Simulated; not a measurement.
Reactions of `[SbH2][O]C1=CC1`.

Program: an electronic-structure code. Geometries: PBE0-D4/def2-TZVP. ΔE: electronic, gas phase. CCSD(T)/CBS adds triple-zeta CCSD(T) − MP2 to the extrapolated MP2 energy (def2 sets, frozen cores). This one scheme is used for every species, atoms too. For atomizations the MP2-based limit and the directly extrapolated one differ by several kJ/mol either way, and by 10 to 25 for some Ge, Se and Sn compounds, so smaller differences from it don't rank the levels. Functionals use def2-TZVPP. Open shells (•) are unrestricted, without spin–orbit coupling. Spin–orbit coupling would lower the free atoms: a little for C, O. def2 core potentials past Kr. Bonds to Sb are less sure, by a few kJ/mol each and by 10 to 20 or more in all where they break to atoms, as the def2 sets lack core-valence functions. Each species was taken in one conformer, which may not be the lowest.

| reaction | CCSD(T)/CBS(def2) (kJ/mol) |
| --- | --- |
| `[SbH2][O]C1=CC1` + `N[SiH](O)F` → `N[SiH](F)[O][SbH2]` + `OC1=CC1` | ? |
| `[SbH2][O]C1=CC1` + `NC=O` → `O=C[NH][SbH2]` + `OC1=CC1` | 6 |
| `[SbH2][O]C1=CC1` + H₂ → `C1=CC1` + `[OH][SbH2]` | ? |
| `[SbH2][O]C1=CC1` + `C=NCO` → `C=NC[O][SbH2]` + `OC1=CC1` | 3 |
| `[SbH2][O]C1=CC1` + H₂S → `SC1=CC1` + `[OH][SbH2]` | -26 |
| `[SbH2][O]C1=CC1` → 3 C• + 5 H• + O• + Sb• | 3631 |
| `[SbH2][O]C1=CC1` + propane → `CC[CH2][SbH2]` + `OC1=CC1` | ? |
| `[SbH2][O]C1=CC1` + `S[SiH2]Cl` → `Cl[SiH2][S][SbH2]` + `OC1=CC1` | -51 |
| `[SbH2][O]C1=CC1` + `C=N` → `C=[N][SbH2]` + `OC1=CC1` | 27 |

(1) Fill in the missing values. (Estimate.)

Largest T1 diagnostic: 0.017, for `O=C[NH][SbH2]`.

Results:

(1) The calculation gave: `[SbH2][O]C1=CC1` + `N[SiH](O)F` → `N[SiH](F)[O][SbH2]` + `OC1=CC1`: -5.0 kJ/mol; `[SbH2][O]C1=CC1` + H₂ → `C1=CC1` + `[OH][SbH2]`: -73.5 kJ/mol; `[SbH2][O]C1=CC1` + propane → `CC[CH2][SbH2]` + `OC1=CC1`: +29.4 kJ/mol.

Wall times of runs on species here (2 to 13 atoms): PBE0-D4/def2-TZVPP single point (19 runs), 0.05 to 4 s each on 2 to 4 threads; PBE0-D4/def2-TZVP relaxation (19 runs), 0.15 to 73 s each on 2 to 4 threads; CCSD(T)/def2-TZVPP single point (19 runs), 0.1 s to 5.7 min each on 2 to 4 threads, plus one NVIDIA H100 GPU for one of the runs; PBE0-D4/def2-TZVP vibrational analysis (17 runs), 0.15 s to 3.2 min each on 2 to 4 threads. They ran on various AMD EPYC, Arm Neoverse and Intel Xeon processors (where recorded). Some hosts and some GPUs were shared, and the program was a development build.
